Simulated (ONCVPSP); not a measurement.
## Transferability test, ONCV potential for Be

beryllium (Be), optimised norm-conserving Vanderbilt (ONCV), made with ONCVPSP 4.0.1 (LDA (Perdew-Wang 92), scalar-relativistic). Core [He], reference 2s2. Waves: 2s: rc 1.85 bohr, ncon 4, nbas 7, qcut 3.2 1/bohr, 1 projector; p scattering state at 0.34 Ha: rc 1.75 bohr, ncon 4, nbas 8, qcut 4.6 1/bohr, 1 projector; d scattering state at 0.04 Ha: rc 1.95 bohr, ncon 4, nbas 8, qcut 5.6 1/bohr, 1 projector. Local part: polynomial inside 1.65 bohr (lpopt 5, dvloc0 3 Ha). Core correction: none.

In the p channel the program set the typed energies aside and used 0.050 Ha.

Energies are relative to the spin-unpolarised reference configuration 2s2; without spin polarisation the order of configurations can differ from experiment. Not all tests gave a result: 1 of 4 tests not solved or not reliable.

```
valence configuration  charge  ΔE all-electron (eV)  error AE − PS (meV)
                  2s1      +1                 9.513                  +19
                2s1.5    +0.5                 3.748                 +2.8
              2s1 2p1       0                 3.518                 +1.9
```

Levels in the configuration 2s1.5:

| level | all-electron (eV) | pseudo (eV) |
| --- | --- | --- |
| 2s | -9.459 | -9.445 |

Run time: the ONCVPSP run behind this needed 2.3 s of wall time on one thread (processor not recorded).
